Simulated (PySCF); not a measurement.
Computed shifts of a molecule C2H9FOSi2, PySCF with PBE/pcSseg-1, GIAO, gas phase, atoms alike by connectivity averaged where their shifts nearly agree, in ppm (number of nuclei): ¹³C: 88.4 (1), -1.9 (1). ²⁹Si: 3.3 (1), -76.1 (1). ¹⁹F: -322.6 (1). ¹H: 5.66 (1), 5.57 (1), 4.30 (3), 1.02 (1), 0.66 (3). References: ¹³C against TMS (σ = 182.0 ppm); ²⁹Si against TMS (σ = 335.4 ppm); ¹⁷O against H2O (σ = 334.3 ppm); ¹⁹F against CFCl3 (σ = 133.6 ppm); ¹H against TMS (σ = 31.49 ppm), references at their B3LYP-D3(BJ)/def2-TZVP geometries, non-relativistic. The structure is a stationary point at r2SCAN-D4/def2-SVP. Other conformers were not sampled.

Task: Identify the compound among the candidates.
A. C[Si@@](O)([SiH3])CF
B. OCC(F)([SiH3])[SiH3]
C. OC[Si@H](F)C[SiH3]
D. C[Si@H](O)[C@H](F)[SiH3]

Result: D, C[Si@H](O)[C@H](F)[SiH3]
